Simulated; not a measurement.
Reactions of CH4ClFSeSi, SMILES `C[Si](F)(Cl)[SeH]`.

Isolated molecules relaxed with PBE0-D4/def2-TZVP; ΔE leaves out vibrations. CCSD(T)/CBS is the MP2 limit (def2-TZVPP, def2-QZVPP) plus CCSD(T) − MP2 in def2-TZVPP, frozen cores. This one scheme is used for every species. For Se outer-core shells are correlated without core-valence functions, which leaves a few kJ/mol of doubt a bond. Scalar relativity is left out up to krypton. One conformer a species, not always the lowest.

Order these by ΔE at CCSD(T)/CBS, lowest first. (Estimate.)
A. `C[Si](F)(Cl)[SeH]` → `F[Si]Cl` + `C[SeH]`
B. `C[Si](F)(Cl)[SeH]` + CH₄ → `C[Si](C)(F)[SeH]` + HCl
C. `C[Si](F)(Cl)[SeH]` + CH₃OH → `CO[Si](F)(Cl)[SeH]` + CH₄
D. `C[Si](F)(Cl)[SeH]` + H₂S → `C[Si](F)(S)Cl` + H₂Se
E. `C[Si](F)(Cl)[SeH]` + `C[NH][AlH][F]` → `C[SiH](F)[SeH]` + `C[NH][Al]([F])[Cl]`
F. `C[Si](F)(Cl)[SeH]` + NH₃ → `C[Si](N)(F)Cl` + H₂Se
G. `C[Si](F)(Cl)[SeH]` + `FCS` → `FC(S)[SeH]` + `C[SiH](F)Cl`

C (-104.4 kJ/mol), E (-54.9 kJ/mol), F (-5.3 kJ/mol), D (+3.0 kJ/mol), B (+105.2 kJ/mol), G (+117.7 kJ/mol), A (+275.0 kJ/mol).

Largest T1 diagnostic: 0.014, for `F[Si]Cl`.

Wall times of runs on species here: PBE0-D4/def2-TZVP vibrational analysis (18 runs), 1.5 s to 5.4 min each. They ran on 2 to 4 threads of various AMD EPYC, Arm Neoverse and Intel Xeon processors (where recorded), plus one NVIDIA H100 GPU for one of the runs. Some shared hosts and GPUs; development build.
